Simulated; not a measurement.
The gradient vanishes at this geometry of H6Si3.

```xyz
9

Si     0.0754    -0.4885     1.6818
Si     1.6675    -0.3458    -0.1027
Si    -1.6614     0.3071     0.2360
H      1.7568     1.0548    -0.5991
H      3.0307    -0.7673     0.3089
H      1.2469    -1.2153    -1.2354
H     -2.9755     0.4106     0.9201
H     -1.3150     1.6572    -0.2866
H     -1.8251    -0.6129    -0.9228
```
Charge 0, spin multiplicity 1.

Problem. Is this stationary point a minimum or a saddle point for B3LYP (VWN5)-D3(BJ)/def2-TZVP, restricted as run? Give the evidence from the Hessian.

Solution. Saddle of order 2, 122i, 86i cm⁻¹. Vibrational wavenumbers (cm⁻¹): 122i, 86i, 129, 330, 378, 380, 405, 482, 567, 849, 885, 927, 937, 956, 961, 2178, 2186, 2187, 2197, 2208, 2209. The lowest imaginary mode moves mainly H8, H6, H4, H9, H7. Stepping along it and relaxing lowers the energy by 0.81 kcal/mol: the bonds are kept (that point against this one: sorted bond angles differing by up to 9°; H–Si–Si–Si torsions 29/87/157° against 60/180°), and the point group is then C2 (minimum). The finite-difference Hessian keeps the D3 coordination weights fixed. Another start of this set ends 16.4 kcal/mol lower than the final point ([SiH2]1[SiH2][SiH2]1; D3h).
